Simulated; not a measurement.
Reactions of AlH₉Si₃ (`[AlH2][SiH2][SiH2][SiH3]`).

Calculated with an electronic-structure code (gas phase, PBE0-D4/def2-TZVP geometries, no zero-point term in ΔE). CBS: MP2 limit from def2 TZ/QZ plus the TZ coupled-cluster correction, frozen cores. This one scheme is used for every species. Functionals use def2-TZVPP. def2 core potentials past Kr. For Ga, Sn outer-core shells are correlated without core-valence functions, which leaves a few kJ/mol of doubt a bond. Scalar relativity is left out up to krypton. Each species was taken in one conformer, which may not be the lowest. Close contacts that the SMILES don't draw, and that count in the energies: H···Al 2.01 Å in `[AlH2][SiH2][SiH2][SiH3]`.

```tsv
reaction	CCSD/CBS(def2) (eV)	ωB97M-V (eV)	HF/CBS(def2) (eV)	B2PLYP (eV)	CCSD(T)/CBS(def2) (eV)
`[AlH2][SiH2][SiH2][SiH3]` + `CB[SiH2]S` → `CB[SiH2][SiH2][AlH2]` + `[SiH3][SiH2]S`	0.10	0.12	0.05	0.10	0.10
`[AlH2][SiH2][SiH2][SiH3]` → `[SiH3][Al]([SiH3])[SiH3]`	0.05	0.15	-0.18	0.00	0.09
`[AlH2][SiH2][SiH2][SiH3]` + NH₃ → `N[SiH2][SiH2][SiH3]` + `[AlH3]`	-0.16	-0.15	-0.57	-0.22	-0.09
`[AlH2][SiH2][SiH2][SiH3]` + `[OH][Sn][OH]` → `[OH][Sn][O][SiH3]` + `[AlH2][SiH2][SiH3]`	-0.98	-0.90	-1.47	-1.03	-0.90
`[AlH2][SiH2][SiH2][SiH3]` + `[NH2][Sn][OH]` → `[NH2][Sn][O][SiH3]` + `[AlH2][SiH2][SiH3]`	-1.03	-0.94	-1.51	-1.07	-0.95
`[AlH2][SiH2][SiH2][SiH3]` + `N=[C](O)[GaH2]` → `O/[C]([GaH2])=N/[SiH3]` + `[AlH2][SiH2][SiH3]`	-0.49	-0.45	-0.74	-0.53	-0.46
`[AlH2][SiH2][SiH2][SiH3]` + `[NH2][SnH2][OH]` → `[OH][SnH2][NH][SiH3]` + `[AlH2][SiH2][SiH3]`	-0.55	-0.48	-0.92	-0.58	-0.48
`[AlH2][SiH2][SiH2][SiH3]` + `BC(=C)C[SiH3]` → `BC(=C)[SiH2][SiH3]` + `[AlH2][SiH2]C[SiH3]`	-0.18	-0.20	-0.29	-0.17	-0.16
`[AlH2][SiH2][SiH2][SiH3]` + `OBF` → `FBO[SiH2][SiH3]` + `[AlH2][SiH3]`	-0.60	-0.53	-1.10	-0.65	-0.52
`[AlH2][SiH2][SiH2][SiH3]` + `BN` → `BN[SiH2][SiH3]` + `[AlH2][SiH3]`	-0.11	-0.03	-0.52	-0.15	-0.04
```

Largest T1 diagnostic: 0.018, for `[OH][Sn][OH]`.

Wall times of runs on species here (4 to 15 atoms): PBE0-D4/def2-TZVPP single point (25 runs), 0.35 to 6 s each; B97M-V/def2-TZVPP single point (19 runs), 1 to 16 s each; wB97M-V/def2-TZVPP single point (25 runs), 1.4 to 21 s each; PBE0-D4/def2-TZVP relaxation (25 runs), 1.1 s to 1.9 min each; PBE0-D4/def2-TZVP vibrational analysis (19 runs), 6 s to 5.3 min each; CCSD(T)/def2-TZVPP single point (25 runs), 0.85 s to 20 min each. They ran on 2 to 4 threads of various AMD EPYC, Arm Neoverse and Intel Xeon processors (where recorded). Some hosts were shared with other jobs. The program was a development build.
